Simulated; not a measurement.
Species: Ac59+. Configuration: [Ar] 3d10 4s2. Calculated with a radial shooting solver on a logarithmic mesh with Libxc functionals: scalar-relativistic Kohn-Sham, LB94 model potential, spin-polarised, spherical densities, finite nucleus; Fermi nuclear charge, rms radius 5.6697 fm.

Normalised radial functions P(r) = r R(r), r in bohr:

```
   r/bohr * 3s, o 3p (the largest magnitude, 2.8, reaches the edge; | marks zero, & curves that meet)
 0.001142                             o    *
 0.001452                             o     *
 0.001831                             o      *
 0.002309                             |o      *
 0.002935                             |o       *
 0.003701                             |o        *
 0.004705                             | o       *
 0.005934                             |  o       *
 0.007483                             |   o     *
 0.009513                             |     o *
    0.012                             |     * o
  0.01525                             | *       o
  0.01923                          *  |            o
  0.02426                    *        |              o
  0.03083               *             |               o
  0.03889             *               |              o
  0.04943               *             |          o
  0.06234                      *      |  o
  0.07862                     o       |    *
  0.09995          o                  |                  *
    0.126   o                         |                          *
   0.1602   o                         |                          *
   0.2021         o                   |                   *
   0.2548                 o           |          *
    0.324                        o    |   *
   0.4086                            o|*
   0.5194                             &
    0.655                             &
    0.826                             &
```

3s: eigenvalue -8288.8 eV, 2 radial nodes at r = 0.0166, 0.0714 bohr, <r> = 0.153 bohr, 90 % of the charge inside 0.223 bohr. 3p: eigenvalue -7395.7 eV, 1 radial node at r = 0.0669 bohr, <r> = 0.155 bohr, 90 % of the charge inside 0.231 bohr.

Time and hardware: the calculation behind this took 0.16 s (wall time) on one thread (processor not recorded).
